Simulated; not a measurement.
All-electron atom: Md90+ in [Ne] 3s1 (the NIST ground configuration). All-electron calculation, Dirac Kohn-Sham, BLYP, spin-unpolarised, spherical densities, finite nucleus; Fermi nuclear charge, rms radius 5.89 fm (estimated from 0.836 A^(1/3) + 0.57 fm). Program: a radial shooting solver on a logarithmic mesh with Libxc functionals. Some entries of the table are withheld. Estimate them.

orbital,occ.,eigenvalue (hartree),<r> (bohr),<r^2> (bohr^2)
1s1/2,2,-5724.163,(1),0.0001986
2s1/2,2,-1383.872,0.04806,0.002808
2p1/2,2,(2),(3),0.001876
2p3/2,4,(4),(5),0.002963
3s1/2,1,-565.5739,(6),(7)

Answer. 
(1) 1s1/2 <r> (bohr): 0.01180
(2) 2p1/2 eigenvalue (hartree): -1357.586
(3) 2p1/2 <r> (bohr): 0.03823
(4) 2p3/2 eigenvalue (hartree): -1124.454
(5) 2p3/2 <r> (bohr): 0.04937
(6) 3s1/2 <r> (bohr): 0.1184
(7) 3s1/2 <r^2> (bohr^2): 0.01618

Cost: the run behind this took 0.04 s on one thread (processor not recorded).
